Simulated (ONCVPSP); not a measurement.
Co (Z = 27): ONCV pseudisation with PBEsol, scalar-relativistic reference atom.

cobalt, optimised norm-conserving Vanderbilt (ONCV), made with ONCVPSP 4.0.1 (PBEsol, scalar-relativistic). Core [Ar], reference 3d7 4s2. Waves: 4s: rc 1.75 bohr, ncon 4, nbas 9, qcut 4 1/bohr, 2 projectors, debl 3.1 Ha; p scattering state at 0.3 Ha: rc 1.75 bohr, ncon 5, nbas 9, qcut 5.7 1/bohr, 3 projectors, debl 0.6 Ha; 3d: rc 1.10 bohr, ncon 4, nbas 8, qcut 12.2 1/bohr, 1 projector. Local part: polynomial inside 1.05 bohr (lpopt 5, dvloc0 6 Ha). Core correction: none.

All-electron outer shells of the reference configuration (PBEsol, scalar-relativistic, ld1.x):

```csv
shell,level (eV),outermost node (bohr),outermost maximum (bohr)
3p,-65.51,0.28,0.68
3d,-8.23,–,0.66
4s,-5.49,0.96,2.32
```

Does this generation succeed?

No. ONCVPSP 4.0.1 stopped with "optimize: ERROR ps0norm > uunorm, code will stop": the continuity conditions at rc already need more norm inside rc than the all-electron wave has, so norm conservation cannot be met. It happened in the s channel.

The ONCVPSP run behind this lasted 0.3 s of wall time on one thread (processor not recorded).
